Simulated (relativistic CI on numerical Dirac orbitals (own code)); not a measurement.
**Hyperfine structure of Ac72+, mass number 227**

Calculated at this level of theory: Dirac-Coulomb-Breit CI, orbitals from a KLI potential per configuration, QED by a radiative potential, unscaled Slater integrals (own radial code, finite nucleus).

CI space (outside the closed core [Ne]): 3s2 3p5, 3s2 3p4 3d, 3s 3p6, 3s 3p5 3d, 3s 3p4 3d2, 3p6 3d, 3s2 3p3 3d 4p, 3s2 3p4 4s, 3s 3p4 3d 4s, 3p6 4s, 3s2 3p4 4p, 3p6 4p, 3s2 3p3 3d2, 3s2 3p2 3d3, 3s 3p3 3d3, 3s2 3p2 3d2 4s, 3s2 3p2 3d2 4p. Double excitations out of closed p, d and f shells are left out; levels of such configurations are missing from the list, as are those of other unlisted configurations, and high levels can miss mixing partners.

Nuclear spin I = 3/2, μ = 1.1 μN, Q = 1.74 b (tables of Stone and Pyykkö). The electronic factors are computed for point nuclear moments, without core polarisation or the Bohr-Weisskopf and QED corrections.

```json
{"Level": "3s2 3p5 2P°_3/2", "E (Ry)": "0.0000", "A (GHz)": "299.6", "B (GHz)": "-1490"}
{"Level": "3s2 3p4 3d 4P_1/2", "E (Ry)": "22.7499", "A (GHz)": "449.7", "B (GHz)": ""}
{"Level": "3s2 3p4 3d 2D_3/2", "E (Ry)": "24.7786", "A (GHz)": "172.3", "B (GHz)": "958"}
{"Level": "3s2 3p4 3d 4F_9/2", "E (Ry)": "36.0096", "A (GHz)": "169.3", "B (GHz)": "362"}
{"Level": "3s2 3p4 3d 2P_1/2", "E (Ry)": "36.8480", "A (GHz)": "-231.3", "B (GHz)": ""}
{"Level": "3s2 3p4 3d 2D_5/2", "E (Ry)": "38.7700", "A (GHz)": "86.45", "B (GHz)": "1770"}
{"Level": "3s2 3p4 3d 2D_5/2", "E (Ry)": "39.7839", "A (GHz)": "124.4", "B (GHz)": "-1450"}
```

Levels with J = 0, under 50 % of one LS term, or S terms without an open s electron are left out. Small factors come from cancelling terms and can be off by tens of per cent or more.

At this charge energies of transitions that change n are usually good to better than 1 %, and those within a shell (Δn = 0) to a few per cent.

Task: Give the hyperfine levels of 3s2 3p5 2P°_3/2 relative to its centre of gravity.

Result: With K = F(F + 1) − I(I + 1) − J(J + 1), E = AK/2 + B[¾K(K + 1) − I(I + 1)J(J + 1)]/[2I(2I − 1)J(2J − 1)]: F = 0: -2991, F = 1: -1197, F = 2: 895.6, F = 3: 300.7 GHz.

LS names give the leading component of a level, which can be under half, so a name can repeat, a term be missing and a line seem to break the LS rules.

Run time: the calculation behind this took 2.3 s of wall time on one thread of Arm Neoverse N1. The host was shared, so the time is rough.
